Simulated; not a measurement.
Species: the protactinium ion Pa32+. Configuration: [Kr] 4d10 4f13 (the NIST ground configuration).

Calculated with a radial shooting solver on a logarithmic mesh with Libxc functionals: scalar-relativistic Kohn-Sham, PBE, spin-polarised, spherical densities, finite nucleus; open shells are filled with parallel spins first (spin-orbit coupling, left out, can overturn this in heavy ions); Fermi nuclear charge, rms radius 5.6995 fm.

Energy parts (hartree):
| part | energy |
|---|---|
| total | -26703.6247 |
| kinetic | 31292.0907 |
| electron-nucleus | -65306.0707 |
| Hartree | 7735.3793 |
| exchange-correlation | -425.0240 |

Orbitals (lengths in bohr, moments of r in powers of bohr; r(max) is where P^2 peaks; r(90%) holds 90 % of the orbital's charge):
| orbital | occ. | eigenvalue (hartree) | r(max) | r(90%) | <r^4> |
|---|---|---|---|---|---|
| 1s down | 1 | -4185.268 | 0.008290 | 0.0257 | 2.077e-07 |
| 1s up | 1 | -4185.268 | 0.008290 | 0.0257 | 2.077e-07 |
| 2s up | 1 | -808.6121 | 0.04912 | 0.0909 | 0.00002855 |
| 2s down | 1 | -808.6104 | 0.04912 | 0.0909 | 0.00002855 |
| 2p up | 3 | -680.7684 | 0.04183 | 0.0885 | 0.00002567 |
| 2p down | 3 | -680.7669 | 0.04183 | 0.0885 | 0.00002567 |
| 3s up | 1 | -229.4649 | 0.1388 | 0.220 | 0.001002 |
| 3s down | 1 | -229.4204 | 0.1388 | 0.220 | 0.001001 |
| 3p up | 3 | -193.8088 | 0.1412 | 0.230 | 0.001181 |
| 3p down | 3 | -193.7619 | 0.1412 | 0.230 | 0.001180 |
| 3d up | 5 | -162.3681 | 0.1153 | 0.216 | 0.0009066 |
| 3d down | 5 | -162.3318 | 0.1153 | 0.216 | 0.0009058 |
| 4s up | 1 | -82.88642 | 0.3077 | 0.459 | 0.01934 |
| 4s down | 1 | -82.82012 | 0.3077 | 0.459 | 0.01935 |
| 4p up | 3 | -71.01839 | 0.3273 | 0.495 | 0.02590 |
| 4p down | 3 | -70.95645 | 0.3273 | 0.495 | 0.02592 |
| 4d up | 5 | -58.95191 | 0.3287 | 0.519 | 0.03075 |
| 4d down | 5 | -58.89081 | 0.3288 | 0.519 | 0.03080 |
| 4f up | 7 | -46.25619 | 0.2826 | 0.521 | 0.03030 |
| 4f down | 6 | -46.18721 | 0.2827 | 0.521 | 0.03040 |

The highest occupied level is 4f down at -1256.8 eV. Summed over all electrons, <r^2> = 4.693 bohr^2, which gives a Langevin (diamagnetic) susceptibility term of -3.72 x 10^-6 cm^3/mol. The density falls to 0.001 e/bohr^3 at r = 1.12 bohr. Spin moment in Bohr magnetons: 1. For comparison, the ionisation energy in NIST's Atomic Spectra Database is 1220 eV (theoretical). In exact Kohn-Sham theory the highest level is minus the ionisation energy, but local and semilocal functionals leave it too shallow, through self-interaction and a potential that decays too fast; potentials with the right tail come closer. The electron density at the nucleus is 6.286e+06 e/bohr^3 (large components only).

Timing: the run behind this took 0.21 s of wall time on one thread (processor not recorded).
